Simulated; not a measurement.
Molecular dynamics of C₂H₈O₂Si

Input:

```yaml
crystal:
  periodic: [false, false, false]
  atoms:
    - { symbol: O, position_ang: [0.255394, 0.858057, 1.858468] }
    - { symbol: C, position_ang: [0.933944, 0.194872, 0.730602] }
    - { symbol: O, position_ang: [0.817718, -1.277523, 0.800939] }
    - { symbol: C, position_ang: [0.366462, 0.583388, -0.688265] }
    - { symbol: Si, position_ang: [-1.226327, -0.348053, -1.110046] }
    - { symbol: H, position_ang: [-0.729788, 0.571273, 1.689395] }
    - { symbol: H, position_ang: [2.00276, 0.542564, 0.83383] }
    - { symbol: H, position_ang: [1.244404, -1.463943, 1.729267] }
    - { symbol: H, position_ang: [0.198229, 1.677152, -0.704632] }
    - { symbol: H, position_ang: [1.14171, 0.365579, -1.446971] }
    - { symbol: H, position_ang: [-1.904024, 0.329611, -2.205597] }
    - { symbol: H, position_ang: [-2.121419, -0.348605, 0.038926] }
    - { symbol: H, position_ang: [-0.958562, -1.719172, -1.511017] }
magnetization:
  spin_polarized: true
basis:
  gaussian: { orbitals: STO-3G }
hamiltonian:
  xc: pbe
md:
  timestep: 1.0
  n_steps: 205
  ensemble: nve
  temperature: 300.0
  initial_velocities: maxwell_boltzmann
  seed: 661946
```

Command:

```bash
$ dft run input.yaml --threads 1 --pin off --max-ram 2048MiB --backend cpu --events-out ev --progress --plain --runs-dir out
```

It starts from a relaxed structure.

Output, in part (one step line in 4, the closing report, with atoms numbered from 0):

```
md step     0: t =     0.00 fs  T =   300.0 K  F+E_penalty+E_count = -13989.77247888 eV  E_kin = 0.426558 eV  conserved = -13989.34592088 eV  (24 SCF iters)
md step     4: t =     4.00 fs  T =   222.4 K  F+E_penalty+E_count = -13989.65954422 eV  E_kin = 0.316194 eV  conserved = -13989.34335034 eV  (26 SCF iters)
md step     8: t =     8.00 fs  T =   135.9 K  F+E_penalty+E_count = -13989.52415270 eV  E_kin = 0.193295 eV  conserved = -13989.33085791 eV  (28 SCF iters)
md step    12: t =    12.00 fs  T =   121.7 K  F+E_penalty+E_count = -13989.50041087 eV  E_kin = 0.173073 eV  conserved = -13989.32733756 eV  (26 SCF iters)
md step    16: t =    16.00 fs  T =    47.9 K  F+E_penalty+E_count = -13989.39210746 eV  E_kin = 0.068071 eV  conserved = -13989.32403662 eV  (27 SCF iters)
md step    20: t =    20.00 fs  T =   129.0 K  F+E_penalty+E_count = -13989.51482721 eV  E_kin = 0.183476 eV  conserved = -13989.33135085 eV  (27 SCF iters)
md step    24: t =    24.00 fs  T =   162.3 K  F+E_penalty+E_count = -13989.56441848 eV  E_kin = 0.230762 eV  conserved = -13989.33365637 eV  (28 SCF iters)
md step    28: t =    28.00 fs  T =   199.3 K  F+E_penalty+E_count = -13989.62553708 eV  E_kin = 0.283426 eV  conserved = -13989.34211066 eV  (26 SCF iters)
md step    32: t =    32.00 fs  T =   250.1 K  F+E_penalty+E_count = -13989.70107258 eV  E_kin = 0.355652 eV  conserved = -13989.34542033 eV  (26 SCF iters)
md step    36: t =    36.00 fs  T =   153.6 K  F+E_penalty+E_count = -13989.54907167 eV  E_kin = 0.218407 eV  conserved = -13989.33066499 eV  (26 SCF iters)
md step    40: t =    40.00 fs  T =   116.4 K  F+E_penalty+E_count = -13989.49058379 eV  E_kin = 0.165488 eV  conserved = -13989.32509531 eV  (26 SCF iters)
md step    44: t =    44.00 fs  T =    98.3 K  F+E_penalty+E_count = -13989.46625339 eV  E_kin = 0.139769 eV  conserved = -13989.32648453 eV  (27 SCF iters)
md step    48: t =    48.00 fs  T =   100.9 K  F+E_penalty+E_count = -13989.47401521 eV  E_kin = 0.143533 eV  conserved = -13989.33048245 eV  (27 SCF iters)
md step    52: t =    52.00 fs  T =   142.3 K  F+E_penalty+E_count = -13989.53556406 eV  E_kin = 0.202349 eV  conserved = -13989.33321468 eV  (27 SCF iters)
md step    56: t =    56.00 fs  T =   199.1 K  F+E_penalty+E_count = -13989.62651383 eV  E_kin = 0.283089 eV  conserved = -13989.34342516 eV  (25 SCF iters)
md step    60: t =    60.00 fs  T =   200.0 K  F+E_penalty+E_count = -13989.62798354 eV  E_kin = 0.284381 eV  conserved = -13989.34360251 eV  (27 SCF iters)
md step    64: t =    64.00 fs  T =   157.9 K  F+E_penalty+E_count = -13989.55701132 eV  E_kin = 0.224516 eV  conserved = -13989.33249533 eV  (27 SCF iters)
md step    68: t =    68.00 fs  T =   119.3 K  F+E_penalty+E_count = -13989.49687283 eV  E_kin = 0.169678 eV  conserved = -13989.32719449 eV  (26 SCF iters)
md step    72: t =    72.00 fs  T =    96.8 K  F+E_penalty+E_count = -13989.46353574 eV  E_kin = 0.137643 eV  conserved = -13989.32589245 eV  (26 SCF iters)
md step    76: t =    76.00 fs  T =   136.3 K  F+E_penalty+E_count = -13989.52505943 eV  E_kin = 0.193802 eV  conserved = -13989.33125728 eV  (26 SCF iters)
md step    80: t =    80.00 fs  T =   134.5 K  F+E_penalty+E_count = -13989.52297755 eV  E_kin = 0.191194 eV  conserved = -13989.33178330 eV  (27 SCF iters)
md step    84: t =    84.00 fs  T =   182.9 K  F+E_penalty+E_count = -13989.60163778 eV  E_kin = 0.260048 eV  conserved = -13989.34158967 eV  (27 SCF iters)
md step    88: t =    88.00 fs  T =   194.0 K  F+E_penalty+E_count = -13989.62001306 eV  E_kin = 0.275892 eV  conserved = -13989.34412090 eV  (27 SCF iters)
md step    92: t =    92.00 fs  T =   149.6 K  F+E_penalty+E_count = -13989.54471593 eV  E_kin = 0.212674 eV  conserved = -13989.33204153 eV  (27 SCF iters)
md step    96: t =    96.00 fs  T =   126.2 K  F+E_penalty+E_count = -13989.50601201 eV  E_kin = 0.179410 eV  conserved = -13989.32660193 eV  (26 SCF iters)
md step   100: t =   100.00 fs  T =   109.0 K  F+E_penalty+E_count = -13989.48125806 eV  E_kin = 0.154941 eV  conserved = -13989.32631695 eV  (27 SCF iters)
md step   104: t =   104.00 fs  T =   149.6 K  F+E_penalty+E_count = -13989.54504318 eV  E_kin = 0.212653 eV  conserved = -13989.33239042 eV  (26 SCF iters)
md step   108: t =   108.00 fs  T =   166.9 K  F+E_penalty+E_count = -13989.57065106 eV  E_kin = 0.237303 eV  conserved = -13989.33334819 eV  (26 SCF iters)
md step   112: t =   112.00 fs  T =   201.3 K  F+E_penalty+E_count = -13989.62754472 eV  E_kin = 0.286203 eV  conserved = -13989.34134201 eV  (26 SCF iters)
md step   116: t =   116.00 fs  T =   165.2 K  F+E_penalty+E_count = -13989.57784939 eV  E_kin = 0.234865 eV  conserved = -13989.34298425 eV  (27 SCF iters)
md step   120: t =   120.00 fs  T =   122.7 K  F+E_penalty+E_count = -13989.50622118 eV  E_kin = 0.174458 eV  conserved = -13989.33176328 eV  (27 SCF iters)
md step   124: t =   124.00 fs  T =   107.0 K  F+E_penalty+E_count = -13989.47856119 eV  E_kin = 0.152171 eV  conserved = -13989.32638987 eV  (27 SCF iters)
md step   128: t =   128.00 fs  T =    81.5 K  F+E_penalty+E_count = -13989.44253307 eV  E_kin = 0.115869 eV  conserved = -13989.32666409 eV  (27 SCF iters)
md step   132: t =   132.00 fs  T =   161.7 K  F+E_penalty+E_count = -13989.56373661 eV  E_kin = 0.229940 eV  conserved = -13989.33379704 eV  (25 SCF iters)
md step   136: t =   136.00 fs  T =   171.3 K  F+E_penalty+E_count = -13989.57661049 eV  E_kin = 0.243616 eV  conserved = -13989.33299471 eV  (27 SCF iters)
md step   140: t =   140.00 fs  T =   196.9 K  F+E_penalty+E_count = -13989.62020093 eV  E_kin = 0.279920 eV  conserved = -13989.34028068 eV  (27 SCF iters)
md step   144: t =   144.00 fs  T =   213.4 K  F+E_penalty+E_count = -13989.64636472 eV  E_kin = 0.303444 eV  conserved = -13989.34292113 eV  (26 SCF iters)
md step   148: t =   148.00 fs  T =   127.4 K  F+E_penalty+E_count = -13989.51266727 eV  E_kin = 0.181193 eV  conserved = -13989.33147454 eV  (26 SCF iters)
md step   152: t =   152.00 fs  T =    79.1 K  F+E_penalty+E_count = -13989.43840189 eV  E_kin = 0.112408 eV  conserved = -13989.32599393 eV  (27 SCF iters)
md step   156: t =   156.00 fs  T =    75.1 K  F+E_penalty+E_count = -13989.43454256 eV  E_kin = 0.106835 eV  conserved = -13989.32770786 eV  (27 SCF iters)
md step   160: t =   160.00 fs  T =   111.2 K  F+E_penalty+E_count = -13989.49259595 eV  E_kin = 0.158097 eV  conserved = -13989.33449883 eV  (27 SCF iters)
md step   164: t =   164.00 fs  T =   150.0 K  F+E_penalty+E_count = -13989.54659043 eV  E_kin = 0.213253 eV  conserved = -13989.33333724 eV  (27 SCF iters)
md step   168: t =   168.00 fs  T =   219.2 K  F+E_penalty+E_count = -13989.65194366 eV  E_kin = 0.311694 eV  conserved = -13989.34024990 eV  (27 SCF iters)
md step   172: t =   172.00 fs  T =   213.2 K  F+E_penalty+E_count = -13989.64541957 eV  E_kin = 0.303155 eV  conserved = -13989.34226507 eV  (27 SCF iters)
md step   176: t =   176.00 fs  T =   140.5 K  F+E_penalty+E_count = -13989.52976917 eV  E_kin = 0.199713 eV  conserved = -13989.33005660 eV  (26 SCF iters)
md step   180: t =   180.00 fs  T =   110.6 K  F+E_penalty+E_count = -13989.48308382 eV  E_kin = 0.157198 eV  conserved = -13989.32588540 eV  (26 SCF iters)
md step   184: t =   184.00 fs  T =    84.8 K  F+E_penalty+E_count = -13989.44881178 eV  E_kin = 0.120639 eV  conserved = -13989.32817309 eV  (26 SCF iters)
md step   188: t =   188.00 fs  T =   116.9 K  F+E_penalty+E_count = -13989.50108773 eV  E_kin = 0.166200 eV  conserved = -13989.33488747 eV  (26 SCF iters)
md step   192: t =   192.00 fs  T =   154.5 K  F+E_penalty+E_count = -13989.55396446 eV  E_kin = 0.219710 eV  conserved = -13989.33425435 eV  (26 SCF iters)
md step   196: t =   196.00 fs  T =   191.2 K  F+E_penalty+E_count = -13989.61174663 eV  E_kin = 0.271839 eV  conserved = -13989.33990781 eV  (26 SCF iters)
md step   200: t =   200.00 fs  T =   198.8 K  F+E_penalty+E_count = -13989.62477442 eV  E_kin = 0.282731 eV  conserved = -13989.34204301 eV  (27 SCF iters)
md step   204: t =   204.00 fs  T =   161.4 K  F+E_penalty+E_count = -13989.55992916 eV  E_kin = 0.229492 eV  conserved = -13989.33043676 eV  (26 SCF iters)
md step   205: t =   205.00 fs  T =   215.2 K  F+E_penalty+E_count = -13989.64401179 eV  E_kin = 0.305922 eV  conserved = -13989.33808951 eV  (25 SCF iters)
Total energy: -13989.64403582 eV, -514.1099357952 hartree
Atom 0 at     0.411620     0.892546     1.908685 Å, force    -1.246297    -0.707145    -0.354073 eV/Å
Atom 1 at     0.939971     0.179650     0.717868 Å, force    -0.260693     0.783655    -0.582355 eV/Å
Atom 2 at     0.637389    -1.265405     0.776287 Å, force    -0.181492     0.729033    -1.024718 eV/Å
Atom 3 at     0.273203     0.702153    -0.640547 Å, force    -0.210500     0.157016     0.217944 eV/Å
Atom 4 at    -1.165739    -0.420794    -1.141546 Å, force    -0.233277     0.286524    -0.023496 eV/Å
Atom 5 at    -0.620322     0.615532     1.806459 Å, force     1.177594     0.474978     0.302183 eV/Å
Atom 6 at     2.045874     0.433664     0.740015 Å, force    -0.173430    -0.272340    -0.014619 eV/Å
Atom 7 at     1.042410    -1.459596     1.679633 Å, force     0.523355    -0.670945     1.289713 eV/Å
Atom 8 at    -0.128953     1.736278    -0.459566 Å, force     0.404085    -0.517618    -0.126365 eV/Å
Atom 9 at     1.016691     0.761334    -1.458317 Å, force     0.101722     0.057547     0.162688 eV/Å
Atom 10 at    -1.899844     0.143721    -2.270252 Å, force     0.094729     0.127645     0.106427 eV/Å
Atom 11 at    -2.070429    -0.477368    -0.011298 Å, force    -0.189276    -0.117789     0.065909 eV/Å
Atom 12 at    -0.778237    -1.745928    -1.548442 Å, force     0.193480    -0.330560    -0.019236 eV/Å
Dipole moment:     0.025902    -0.021220     0.039590 e Å
```

All steps were run. The conserved energy stayed within 2 meV per atom of its start (net change 0.6 meV per atom), so the integration is sound. The temperature averaged 0.49 of the 300 K drawn at the start: a run that starts near a minimum puts about half its kinetic energy into the potential. A run of 0.2 ps of so small a system gives no equilibrium averages. Limits of this set-up: minimal basis.

The same pairs are bonded in the first frame and the last. Pairs count as bonded within 1.25 times the sum of covalent radii (0.12 Å more for H–H).

Last frame:

```xyz
13
Properties=species:S:1:pos:R:3
O 0.412 0.892 1.909
C 0.940 0.180 0.718
O 0.637 -1.265 0.776
C 0.273 0.702 -0.640
Si -1.166 -0.421 -1.141
H -0.620 0.616 1.806
H 2.046 0.434 0.740
H 1.042 -1.460 1.680
H -0.129 1.736 -0.460
H 1.017 0.761 -1.458
H -1.900 0.144 -2.270
H -2.070 -0.477 -0.011
H -0.778 -1.746 -1.548
```

Time of the run: 11 min on 1 thread of Intel(R) Xeon(R) Platinum 8375C CPU @ 2.90GHz (Ice Lake), with other jobs on the host, peak memory 0.21 GiB.
